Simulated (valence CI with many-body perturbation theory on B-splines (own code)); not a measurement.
Forbidden lines of At54+

Method: relativistic CI+MBPT: three valence electrons over a frozen Dirac-Fock core [Ar] 3d10, radial functions for each j: 11 s, 11 p, 9 d, 7 f, 5 g, 2 h, 1 i, with the one-electron correlation potential Σ1 (screened to all orders), the two-electron term Σ2, the three-electron term Σ3, Breit, model QED; selected single and double excitations, second order for the rest (own B-spline code, finite nucleus).

No measured spectrum was set against this ion. As an estimate, large intervals hold to a few tenths of a per cent, small ones and those within an open d or f shell to about a per cent.

Lines 1 to 5 of 5 in falling wavelength, among levels below 7526.8 × 10³ cm⁻¹, chosen from the decays that carry over 1 % of a level's rate. Wavelengths and rates use the calculated energies. Electric multipoles are in the length gauge, E1 and E2 with the static RPA response of the core. S is in atomic units (e²a₀⁴ for E2 and M2, e²a₀⁶ for E3), for M1 in squared Bohr magnetons. Weak lines are less certain than strong ones. Lines between different terms over intervals too small for the method are left out, as are lines whose strength nearly cancels.

Levels are named by their leading jj configuration (3d3/2^4 stands for four electrons in 3d with j = 3/2), which in mixed levels can hold well under half, so a name can repeat and another be missing. Letters in brackets count levels of one name in rising energy.

```json
{"λ vac (nm)": "6.668", "Upper": "(4s 4p3/2 4d5/2) J=9/2", "Lower": "(4s 4p1/2 4d5/2) J=7/2", "Type": "M1", "A (s⁻¹)": "3.70e+07", "S (a.u.)": "4.06e+00"}
{"λ vac (nm)": "6.668", "Upper": "(4s 4p3/2 4d5/2) J=9/2", "Lower": "(4s 4p1/2 4d5/2) J=7/2", "Type": "E2", "A (s⁻¹)": "9.87e+05", "S (a.u.)": "1.16e-02"}
{"λ vac (nm)": "6.412", "Upper": "(4s 4p3/2 4d5/2) J=9/2", "Lower": "(4s 4p1/2 4d5/2) J=5/2 [a]", "Type": "E2", "A (s⁻¹)": "1.91e+06", "S (a.u.)": "1.84e-02"}
{"λ vac (nm)": "6.016", "Upper": "(4s^2 4p3/2) J=3/2", "Lower": "(4s^2 4p1/2) J=1/2", "Type": "M1", "A (s⁻¹)": "3.96e+07", "S (a.u.)": "1.28e+00"}
{"λ vac (nm)": "6.016", "Upper": "(4s^2 4p3/2) J=3/2", "Lower": "(4s^2 4p1/2) J=1/2", "Type": "E2", "A (s⁻¹)": "4.05e+06", "S (a.u.)": "1.14e-02"}
```

Run time: the run behind this took 1.8 min (wall time) on one thread of Intel Xeon Platinum 8488C (Sapphire Rapids). The host was shared with other jobs.
